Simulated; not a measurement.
Molecular dynamics of H6O4SSi

Input:

```yaml
crystal:
  periodic: [false, false, false]
  atoms:
    - { symbol: Si, position_ang: [-0.4628, 0.0858, 0.2234] }
    - { symbol: S, position_ang: [1.2409, -1.7334, -0.176] }
    - { symbol: O, position_ang: [-1.5533, 0.2331, -0.9703] }
    - { symbol: O, position_ang: [0.098, 1.2496, 1.2046] }
    - { symbol: O, position_ang: [-1.3185, -0.8261, 1.2797] }
    - { symbol: H, position_ang: [1.46, -0.2737, -1.1912] }
    - { symbol: O, position_ang: [0.8285, 0.8297, -1.2147] }
    - { symbol: H, position_ang: [2.08, -1.2514, 0.7321] }
    - { symbol: H, position_ang: [-2.4097, -0.157, -0.8024] }
    - { symbol: H, position_ang: [0.6212, 1.9514, 0.8232] }
    - { symbol: H, position_ang: [-0.9683, -0.9955, 2.1521] }
    - { symbol: H, position_ang: [0.384, 0.8875, -2.0605] }
magnetization:
  spin_polarized: true
basis:
  gaussian: { orbitals: STO-3G }
hamiltonian:
  xc: b3lyp
  dispersion: d4
md:
  timestep: 0.5
  n_steps: 150
  ensemble: nve
  temperature: 1000.0
  initial_velocities: maxwell_boltzmann
  seed: 968305
```

Launched with:

```bash
$ dft run input.yaml --threads 1 --pin off --max-ram 2048MiB --backend cpu --events-out ev --progress --plain --runs-dir out
```

It starts from a rough guess of a transition structure, not a stationary point.

Output, in part (step lines, the closing report, with atoms numbered from 0):

```
md step     0: t =     0.00 fs  T =  1000.0 K  F+E_penalty+E_count = -26672.30300728 eV  E_kin = 1.292600 eV  conserved = -26671.01040729 eV  (24 SCF iters)
[... lines left out ...]
Total energy: -26672.88609219 eV, -980.2104843566 hartree
Atom 0 at    -0.328561    -0.143641     0.319798 Å, force     0.473420     1.868456    -1.412147 eV/Å
Atom 1 at     1.189238    -1.657230    -0.066112 Å, force     0.012152    -0.201988    -0.088077 eV/Å
Atom 2 at    -1.498847     0.322051    -0.991526 Å, force     0.561763    -2.594103     1.344098 eV/Å
Atom 3 at     0.157502     1.213017     1.262072 Å, force    -1.419866    -0.836381    -0.136888 eV/Å
Atom 4 at    -1.509158    -0.824068     1.263530 Å, force     0.118221    -1.165125     3.224951 eV/Å
Atom 5 at     1.087742     0.433011    -2.406600 Å, force    -0.046233     1.304259     2.196323 eV/Å
Atom 6 at     0.768937     1.036016    -1.562175 Å, force     2.470791    -1.323510    -1.905353 eV/Å
Atom 7 at     2.229380    -1.053664     0.581577 Å, force    -0.334051     0.215037    -0.078384 eV/Å
Atom 8 at    -2.003887    -0.626967    -0.992889 Å, force     0.512358     1.901262    -0.641697 eV/Å
Atom 9 at     1.104171     1.345098     1.010430 Å, force     1.781292     0.606964    -0.439316 eV/Å
Atom 10 at    -0.988034    -0.945198     2.195189 Å, force    -1.444194     0.014206    -1.684904 eV/Å
Atom 11 at    -0.196404     0.841029    -1.718823 Å, force    -2.685653     0.210922    -0.378606 eV/Å
Dipole moment:     0.293483    -0.244795    -0.105616 e Å
```

The steps, from the saved trajectory:

| time (fs) | T (K) | potential energy less start (eV) | conserved less start (meV/atom) |
| --- | --- | --- | --- |
| 0 | 1000 | 0.000 | 0.00 |
| 2.5 | 1139 | -0.187 | -0.62 |
| 5 | 1073 | -0.097 | -0.14 |
| 7.5 | 1270 | -0.356 | -0.54 |
| 10 | 1248 | -0.328 | -0.63 |
| 12.5 | 942 | 0.072 | -0.22 |
| 15 | 846 | 0.193 | -0.46 |
| 17.5 | 675 | 0.419 | -0.08 |
| 20 | 823 | 0.221 | -0.71 |
| 22.5 | 577 | 0.546 | -0.09 |
| 25 | 886 | 0.137 | -0.78 |
| 27.5 | 939 | 0.076 | -0.31 |
| 30 | 1053 | -0.075 | -0.55 |
| 32.5 | 938 | 0.079 | -0.06 |
| 35 | 1305 | -0.400 | -0.43 |
| 37.5 | 1532 | -0.698 | -0.86 |
| 40 | 1142 | -0.183 | 0.01 |
| 42.5 | 1272 | -0.361 | -0.84 |
| 45 | 871 | 0.167 | 0.07 |
| 47.5 | 1231 | -0.307 | -0.72 |
| 50 | 1029 | -0.035 | 0.20 |
| 52.5 | 1563 | -0.741 | -1.13 |
| 55 | 1259 | -0.339 | -0.41 |
| 57.5 | 1169 | -0.225 | -0.50 |
| 60 | 904 | 0.123 | -0.04 |
| 62.5 | 1002 | -0.008 | -0.40 |
| 65 | 1058 | -0.082 | -0.60 |
| 67.5 | 946 | 0.066 | -0.33 |
| 70 | 1182 | -0.242 | -0.58 |
| 72.5 | 1208 | -0.274 | -0.45 |
| 75 | 1442 | -0.583 | -0.92 |

All steps were run. The conserved energy stayed within 1.3 meV per atom of its start (net change -0.92 meV per atom), so the integration is sound. A run of 0.075 ps of so small a system gives no equilibrium averages. The orbitals were unrestricted but ended closed-shell. Limits of this set-up: minimal basis.

The planned step would form Si1–O7, S2–H6 and break Si1–S2, H6–O7. These pairs go: Si1–O7 2.07 → 2.48 Å, S2–H6 1.79 → 3.14 Å, Si1–S2 2.52 → 2.18 Å, H6–O7 1.27 → 1.09 Å. In the last frame they stand as before the step (other bonds may differ from the relaxed reactants and products). These pairs come and go: their bonding changes 10 times, last at 63 of 75 fs, so the outcome isn't settled. It ends as H2O + H4O3SSi. Pairs count as bonded within 1.25 times the sum of covalent radii (0.12 Å more for H–H).

Last frame:

```xyz
12
Properties=species:S:1:pos:R:3
Si -0.329 -0.144 0.320
S 1.189 -1.657 -0.066
O -1.499 0.322 -0.992
O 0.158 1.213 1.262
O -1.509 -0.824 1.264
H 1.088 0.433 -2.407
O 0.769 1.036 -1.562
H 2.229 -1.054 0.582
H -2.004 -0.627 -0.993
H 1.104 1.345 1.010
H -0.988 -0.945 2.195
H -0.196 0.841 -1.719
```

Run time: 13 min on 1 thread of Arm Neoverse V1 (shared host), peak memory 0.18 GiB.
